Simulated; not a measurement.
Species: Md2+. Configuration: [Rn] 5f12.5 7p0.5 (fractional occupations, a model configuration). Calculated with a radial shooting solver on a logarithmic mesh with Libxc functionals: Dirac Kohn-Sham, PBEsol, spin-unpolarised, spherical densities, finite nucleus; open shells fill j = l - 1/2 first; Fermi nuclear charge, rms radius 5.89 fm (estimated from 0.836 A^(1/3) + 0.57 fm).

Normalised radial functions P(r) = r R(r) (large component), r in bohr:

```
   r/bohr * 5d5/2, o 7p1/2 (the largest magnitude, 1.34, reaches the edge; | marks zero, & curves that meet)
 0.002962                             &
 0.003476                             &
 0.004112                             &
 0.004826                             *o
 0.005663                             *o
 0.006646                             *o
 0.007861                             *o
 0.009226                             *o
  0.01083                             *o
   0.0127                             |&
  0.01503                             |&
  0.01764                             |&
   0.0207                             |o*
  0.02429                             |o*
  0.02873                             |o *
  0.03372                             |o   *
  0.03957                             o     *
   0.0468                             o       *
  0.05493                            o|        *
  0.06446                            o|          *
  0.07564                           o |          *
  0.08948                           o |          *
    0.105                            o|       *
   0.1232                             o   *
   0.1446                            *|o
   0.1711                     *       | o
   0.2007                *            | o
   0.2356             *               | o
   0.2787               *             |o
    0.327                     *      o|
   0.3837                          o  | *
   0.4503                         o   |            *
   0.5327                          o  |                     *
   0.6251                            o|                          *
   0.7336                             | o                        *
   0.8609                             |   o                  *
    1.018                             |     o          *
    1.195                             |    o     *
    1.402                             |  o  *
    1.646                             o  *
    1.947                         o   |*
    2.285                     o       *
    2.681                  o          *
    3.172                 o           *
    3.722                 o           *
    4.368                   o         *
    5.125                      o      *
    6.063                        o    *
    7.115                          o  *
     8.35                            o*
    9.798                             &
    11.59                             &
     13.6                             &
```

5d5/2: eigenvalue -153.48 eV, 2 radial nodes at r = 0.140, 0.374 bohr, <r> = 0.742 bohr, 90 % of the charge inside 1.08 bohr. 7p1/2: eigenvalue -12.498 eV, 5 radial nodes at r = 0.0442, 0.132, 0.304, 0.660, 1.64 bohr, <r> = 3.73 bohr, 90 % of the charge inside 5.38 bohr.

Timing: the calculation behind this took 0.27 s of wall time on one thread (processor not recorded).
